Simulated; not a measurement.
Neutral copernicium, 112 electrons, occupied as [Rn] 5f14 6d10 6f2 (a chosen configuration; the ground configuration is not known). Method: scalar-relativistic Kohn-Sham, r2SCAN, spin-polarised, spherical densities, finite nucleus; open shells are filled with parallel spins first (spin-orbit coupling, left out, can overturn this in heavy ions); meta-GGA in the generalised Kohn-Sham scheme; Fermi nuclear charge, rms radius 6.07 fm (estimated from 0.836 A^(1/3) + 0.57 fm); computed with a radial shooting solver on a logarithmic mesh with Libxc functionals.

Unscreened Slater integrals over Kohn-Sham orbitals (eV). They are taken over the spin-up orbitals. Empty in this configuration: 7s.

integral,value
"F0(6f,6f)",2.2962
"F2(6f,6f)",1.2130
"F4(6f,6f)",0.79247
"F6(6f,6f)",0.58031
"F0(6f,6d)",2.9712
"F2(6f,6d)",0.19913
"F4(6f,6d)",0.046522
"G1(6f,6d)",0.043042
"G3(6f,6d)",0.025046
"G5(6f,6d)",0.017288
"F0(6f,6p)",2.9738
"F2(6f,6p)",0.10266
"G2(6f,6p)",0.0062169
"G4(6f,6p)",0.0042893
"F0(6f,5f)",2.9752
"F2(6f,5f)",0.041226
"F4(6f,5f)",0.0040457
"F6(6f,5f)",0.0016671
"G0(6f,5f)",0.0014660
"G2(6f,5f)",0.0016474
"G4(6f,5f)",0.0013091
"G6(6f,5f)",0.0010404
"F0(6f,7s)",2.9657
"G3(6f,7s)",0.062641
"F0(6d,6d)",14.859
"F2(6d,6d)",7.9093
"F4(6d,6d)",5.3022
"F0(6d,6p)",17.032
"F2(6d,6p)",8.3789
"G1(6d,6p)",9.4297
"G3(6d,6p)",5.9440
"F0(6d,5f)",18.612
"F2(6d,5f)",5.5242
"F4(6d,5f)",2.7414
"G1(6d,5f)",1.8142
"G3(6d,5f)",1.6562
"G5(6d,5f)",1.3450
"F0(6d,7s)",12.230
"G2(6d,7s)",4.2725
"F0(6p,6p)",20.937
"F2(6p,6p)",11.472
"F0(6p,5f)",24.597
"F2(6p,5f)",9.8960
"G2(6p,5f)",4.6528
"G4(6p,5f)",3.7345
"F0(6p,7s)",13.160
"G1(6p,7s)",1.5874
"F0(5f,5f)",34.599
"F2(5f,5f)",17.666
"F4(5f,5f)",11.802
"F6(5f,5f)",8.7826
"F0(5f,7s)",13.897
"G3(5f,7s)",0.62910
"F0(7s,7s)",10.895

Derived for the open shells (J is the average intra-shell exchange parameter used in DFT+U). 6f: F4/F2 = 0.653, F6/F2 = 0.478, J = (286 F2 + 195 F4 + 250 F6)/6435 = 0.1005 eV.

Run time: the run behind this took 0.54 s of wall time on one thread (processor not recorded).
